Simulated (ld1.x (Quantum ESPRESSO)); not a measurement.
## LDA (PZ) PAW dataset for P, scalar-relativistic all-electron reference.

Input for ld1.x (Quantum ESPRESSO) 7.5:

```
&input
   title='P', zed=15., rel=1, dft='PZ', iswitch=3,
   config='[Ne] 3s2 3p2 3d-2',
   nld=3, rlderiv=2.30, eminld=-4.0, emaxld=5.0, deld=0.02
 /
 &inputp
   pseudotype=3, lpaw=.true., tm=.true., lloc=-1, rcloc=0.95,
   nlcc=.false.,
   which_augfun='PSQ', rmatch_augfun_nc=.true.,
   file_pseudopw='P.UPF', file_wfcaegen='ae.wfc', file_wfcncgen='nc.wfc', file_beta='beta', file_chi='chi', file_wfcusgen='us.wfc'
 /
6
3S  1  0   2.00   0.00  1.05  1.15  0.0
3S  1  0   0.00  -0.45  1.05  1.15  0.0
3P  2  1   2.00   0.00  1.75  2.10  0.0
3P  2  1   0.00   1.90  1.75  2.10  0.0
3D  3  2  -2.00   0.10  1.60  2.00  0.0
3D  3  2  -2.00   2.45  1.60  2.00  0.0
 &test
   configts(1)='3s2 3p2'
 /
```

Command:

```bash
ld1.x < P.in > P.out
```

Resulting log (shortened: banner, matrices, multipoles, cross overlaps and the repeated all-electron block are left out):

```
[... start of the log left out ...]
     s(3S/3S) =  1.000000  <r> =   1.8183  <r2> =    3.8217  r(max) =   1.5364
     s(3P/3P) =  1.000000  <r> =   2.1336  <r2> =    5.3548  r(max) =   1.7410

     ------------------------ End of All-electron run ------------------------

     --------------------- Generating PAW atomic setup --------------------

      Generating local potential from pseudized AE potential:
      Matching radius rcloc =   0.9500

      Local pseudo, rcloc= 0.944 Estimated cut-off energy=    26.50 Ry

      Computing core charge for PAW:

       r > 0.99 : true rho core
       r < 0.99 : rho core = a sin(br)/r    a=   4.08  b=   2.73

      Integrated core pseudo-charge :   1.90
      Wfc-us  3S rcutus= 1.153  Estimated cut-off energy=    89.11 Ry
      Wfc-us  3S rcutus= 1.153  Estimated cut-off energy=    31.02 Ry
      Wfc-us  3P rcutus= 2.100  Estimated cut-off energy=    17.50 Ry
      Wfc-us  3P rcutus= 2.100  Estimated cut-off energy=    32.02 Ry
      Wfc-us  3D rcutus= 1.998  Estimated cut-off energy=    27.90 Ry
      Wfc-us  3D rcutus= 1.998  Estimated cut-off energy=    41.85 Ry

     Required augmentation: PSQ   radius:    2.100000

     Q pseudized with Bessel functions
     Expected ecutrho=     219.1603 due to l1=  0   l2=  2

 %%%%%%%%%%%%%%%%%%%%%%%%%%%%%%%%%%%%%%%%%%%%%%%%%%%%%%%%%%%%%%%%%%%%%%%%%%%%%%
     Error in routine new_paw_hamiltonian (1):
     negative rho
 %%%%%%%%%%%%%%%%%%%%%%%%%%%%%%%%%%%%%%%%%%%%%%%%%%%%%%%%%%%%%%%%%%%%%%%%%%%%%%

     stopping ...
```

The run stopped because the spherical valence density built from the smooth waves and the augmentation charge turned negative at some radius.

The run took about 0.1 s on one core of a shared server CPU.
